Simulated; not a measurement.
Th XII, configuration [Xe] 4f14 5d10 6s1.

Method: non-relativistic Kohn-Sham, LDA (Slater exchange, Perdew-Wang correlation), spin-unpolarised, spherical densities, point nucleus; relativity is left out, which matters for an element this heavy; computed with a radial shooting solver on a logarithmic mesh with Libxc functionals.

Energy parts (Ry):
total: -48651.3496
kinetic: 48638.1234
electron-nucleus: -114563.2588
Hartree: 18083.2763
exchange-correlation: -809.4905

Orbitals (lengths in bohr, moments of r in powers of bohr; <r^-3> diverges for s and p1/2):
| orbital | occ. | eigenvalue (Ry) | <r^2> | <1/r> | <r^-3> | <r^4> |
|---|---|---|---|---|---|---|
| 1s | 2 | -7059.802 | 0.0003776 | 89.40 | - | 3.588e-07 |
| 2s | 2 | -1227.524 | 0.005808 | 21.18 | - | 0.00005637 |
| 2p | 6 | -1187.274 | 0.004266 | 21.23 | 26250 | 0.00003496 |
| 3s | 2 | -314.9134 | 0.03514 | 8.317 | - | 0.001828 |
| 3p | 6 | -295.2710 | 0.03209 | 8.283 | 5908 | 0.001589 |
| 3d | 10 | -258.4606 | 0.02433 | 8.232 | 1072 | 0.001020 |
| 4s | 2 | -86.29790 | 0.1596 | 3.746 | - | 0.03616 |
| 4p | 6 | -77.32019 | 0.1606 | 3.669 | 1505 | 0.03739 |
| 4d | 10 | -60.57971 | 0.1605 | 3.516 | 249.6 | 0.03950 |
| 4f | 14 | -37.46514 | 0.1543 | 3.270 | 63.00 | 0.04235 |
| 5s | 2 | -26.98071 | 0.6773 | 1.735 | - | 0.6380 |
| 5p | 6 | -23.54103 | 0.7390 | 1.649 | 357.9 | 0.7703 |
| 5d | 10 | -17.52969 | 0.9117 | 1.462 | 49.94 | 1.214 |
| 6s | 1 | -11.81100 | 2.550 | 0.8665 | - | 8.724 |

The highest occupied level is 6s at -160.70 eV. Summed over all electrons, <r^2> = 23.05 bohr^2, which gives a Langevin (diamagnetic) susceptibility term of -18.3 x 10^-6 cm^3/mol. The density falls to 0.001 e/bohr^3 at r = 2.54 bohr. Virial ratio -V/T = 2.00027. For comparison, the ionisation energy in NIST's Atomic Spectra Database is 181 eV (theoretical). In exact Kohn-Sham theory the highest level is minus the ionisation energy, but local and semilocal functionals leave it too shallow, through self-interaction and a potential that decays too fast; potentials with the right tail come closer. The electron density at the nucleus is 5.251e+05 e/bohr^3.

Beside tabulated values, note that spin-unpolarised runs miss the spin-polarisation part of the exchange energy of open shells.

Time and hardware: the calculation behind this needed 0.12 s on one thread (processor not recorded).
